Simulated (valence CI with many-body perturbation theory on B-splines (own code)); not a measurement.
## A CI+MBPT run for Lv³³⁺

Computed by configuration interaction combined with many-body perturbation theory (CI+MBPT): five valence electrons over a frozen Dirac-Fock core [Xe] 4f14 5d10, radial functions for each j: 7 s, 7 p, 7 d, 7 f, 4 g, 2 h, with the one-electron correlation potential Σ1 (screened to all orders), the two-electron term Σ2, the three-electron term Σ3, Breit, model QED; selected single and double excitations, second order for the rest, scaled by the run's own slope (own B-spline code, finite nucleus).

Command, and the settings that its task file holds:

```sh
python run_cv.py task.json out
```

```
atom Lv  Z=116  mass_number=293  rms_radius_fm=6.1226
core [Xe] 4f14 5d10
valence 5f3 6s2
avg = 1
basis = M
breit = 1
cap = 40000
capref = 1200
cscale = 1
de = 0.0
dress = 0
eps = 2e-08
extrap = 1
h = 0.27
hh = 1
l2 = 3
lcore = 6
maxit = 60
n2 = 5
natural = 1
nlev = 45
nno = [4, 4, 4, 5, 3, 2]
nroot = 26
nsp = [3, 3, 3, 2, 1, 0]
pt2 = 1
qed = 1
rpa = 1
s1 = 1
s2 = 1
s3 = 1
screen = 1
tol = 2e-05
whole = 1
```

Roughly how long does this run take on one core of Intel(R) Xeon(R) Processor @ 2.30GHz, and how much memory?

25 min on 1 thread of Intel(R) Xeon(R) Processor @ 2.30GHz (shared host), peak memory 1.4 GiB.

Log. The first blocks belong to the next ion, which gives the ionisation energy. Fields: 2J, parity (1 odd), roots, reference size, generating configurations, candidates as configurations/state functions, variational space P, stored matrix elements, Davidson steps; e2 is the range of second-order energies in hartree. The first line gives the box (bohr), its intervals, the orbitals and the steps of their self-consistent field. Window is the range of levels sought, series limit the energy at which the first omitted orbital would enter, core excitation an estimate of the first excitation out of the core, left out the lowest levels not solved, and shifts from estimates the range by which levels moved from their first estimate, all in cm⁻¹.

```
rmax 5.5 intervals 59 orbitals 61 references ['5f3 6s2', '5f5', '5f4 6s', '5f4 6p', '5f3 6s 6p'] scf 5 t 1.2
2J=8 par=0 roots 2 ref 62 generators 4 cand 2809/33425 P 439/3990 nnz 4.8e+06 it 5
2J=8 par=0 roots 2 ref 62 generators 12 cand 12194/167209 P 1239/13122 nnz 4e+07 it 6
   second order: generators 17 cand 14238/190181 e2 -0.00012 -0.00004
2J=4 par=0 roots 2 ref 55 generators 4 cand 2809/26576 P 511/3994 nnz 4.6e+06 it 5
2J=4 par=0 roots 2 ref 55 generators 13 cand 12177/129534 P 1331/11893 nnz 3.2e+07 it 6
   second order: generators 19 cand 15017/164390 e2 -0.00009 -0.00004
reference levels 1058, estimated 125, window 189533 1/cm; series limit 3943277, core excitation 1760862
2J=5 par=1 roots 7 ref 121 generators 9 cand 9790/236846 P 401/7977 nnz 1.5e+07 it 9
2J=5 par=1 roots 7 ref 121 generators 17 cand 18714/769835 P 1100/24472 nnz 1.3e+08 it 10
   second order: generators 25 cand 24557/999584 e2 -0.00130 -0.00027
2J=7 par=1 roots 6 ref 132 generators 5 cand 7137/159351 P 298/7993 nnz 1.7e+07 it 10
2J=7 par=1 roots 6 ref 132 generators 13 cand 19654/855866 P 830/22812 nnz 1.2e+08 it 12
   second order: generators 19 cand 22376/1064357 e2 -0.00180 -0.00065
2J=3 par=1 roots 5 ref 94 generators 7 cand 8744/134755 P 494/7983 nnz 1.5e+07 it 5
2J=3 par=1 roots 5 ref 94 generators 14 cand 18557/561834 P 1291/24451 nnz 1.3e+08 it 8
   second order: generators 20 cand 21806/654451 e2 -0.00076 -0.00029
2J=1 par=1 roots 3 ref 49 generators 5 cand 6196/58647 P 800/7996 nnz 1.5e+07 it 4
2J=1 par=1 roots 3 ref 49 generators 13 cand 18009/293419 P 2206/23698 nnz 1e+08 it 7
   second order: generators 18 cand 21944/367006 e2 -0.00016 -0.00008
2J=7 par=0 roots 4 ref 32 generators 4 cand 6177/170919 P 475/7951 nnz 1.2e+07 it 6
2J=7 par=0 roots 4 ref 32 generators 12 cand 23451/996628 P 1438/28960 nnz 1.3e+08 it 9
   second order: generators 23 cand 36178/1559381 e2 -0.00110 -0.00042
2J=15 par=1 roots 4 ref 62 generators 4 cand 3438/71491 P 415/7981 nnz 1.7e+07 it 9
2J=15 par=1 roots 4 ref 62 generators 11 cand 16562/659159 P 1110/23164 nnz 1.3e+08 it 9
   second order: generators 19 cand 21641/959820 e2 -0.00071 -0.00042
2J=9 par=1 roots 7 ref 128 generators 5 cand 5341/125479 P 311/7978 nnz 1.6e+07 it 8
2J=9 par=1 roots 7 ref 128 generators 13 cand 17884/893075 P 830/23605 nnz 1.3e+08 it 10
   second order: generators 21 cand 23049/1178310 e2 -0.00190 -0.00095
2J=11 par=1 roots 6 ref 111 generators 6 cand 8653/187214 P 303/7958 nnz 1.7e+07 it 8
...
2J=21 par=1 roots 2 ref 9 generators 8 cand 13423/346316 P 1719/18909 nnz 7.8e+07 it 5
   second order: generators 16 cand 17149/496180 e2 -0.00008 -0.00006
2J=15 par=0 roots 2 ref 14 generators 3 cand 5736/107151 P 658/7981 nnz 1.2e+07 it 5
2J=15 par=0 roots 2 ref 14 generators 8 cand 22169/692536 P 1898/28147 nnz 1.3e+08 it 7
   second order: generators 13 cand 29476/994971 e2 -0.00040 -0.00033
2J=17 par=0 roots 1 ref 9 generators 3 cand 5327/78023 P 844/7997 nnz 1.2e+07 it 4
2J=17 par=0 roots 1 ref 9 generators 7 cand 17669/395407 P 2160/25534 nnz 1e+08 it 5
   second order: generators 12 cand 26278/716594 e2 -0.00025 -0.00025
left out: unestimated 268422, estimated 208525, shifts from estimates -37 to 51
operators 7.0
```

The Davidson iterations converged.

No measured spectrum was set against this ion. As an estimate, large intervals hold to a few tenths of a per cent, small ones and those within an open d or f shell to about a per cent. Core correlation moves these levels by up to 19000 cm⁻¹, and in measured spectra 5 to 20 % of such shifts remained as error; rates that hang on mixing are uncertain with them. Among the levels kept, up to 350 cm⁻¹ of a level comes from second order outside the variational space, and about a tenth of that is noise between levels of different J, which matters for small intervals. The start configuration was taken from a lighter ion of the sequence.

| Item | Value |
| --- | --- |
| Valence energy | -197.5972 hartree |
| Ionisation energy | 990.52 eV |
| Reference configurations for the orbitals | 5f3 6s2, 5f5, 5f4 6s, 5f4 6p, 5f3 6s 6p |
| Radial orbitals | 61 |
| Box radius | 5.543 bohr |
| Largest variational space | 28960 |
| Lowest levels | (5f5/2^5) J=5/2 0.000, (5f5/2^4 5f7/2) J=7/2 [a] 8.669, (5f5/2^4 5f7/2) J=5/2 [a] 9.340, (5f5/2^4 5f7/2) J=3/2 [a] 9.777, (5f5/2^4 5f7/2) J=1/2 10.738, (5f5/2^4 6s) J=7/2 11.365, (5f5/2^4 5f7/2) J=15/2 11.530, (5f5/2^4 5f7/2) J=9/2 [a] 11.588, (5f5/2^4 5f7/2) J=11/2 [a] 12.343, (5f5/2^4 5f7/2) J=13/2 12.765, (5f5/2^4 6s) J=9/2 13.180, (5f5/2^4 5f7/2) J=7/2 [b] 13.236, (5f5/2^4 5f7/2) J=9/2 [b] 14.551, (5f5/2^4 6s) J=3/2 14.653 eV |

Levels are named by their leading jj configuration (3d3/2^4 stands for four electrons in 3d with j = 3/2), which in mixed levels can hold well under half, so a name can repeat and another be missing. Letters in brackets count levels of one name in rising energy.
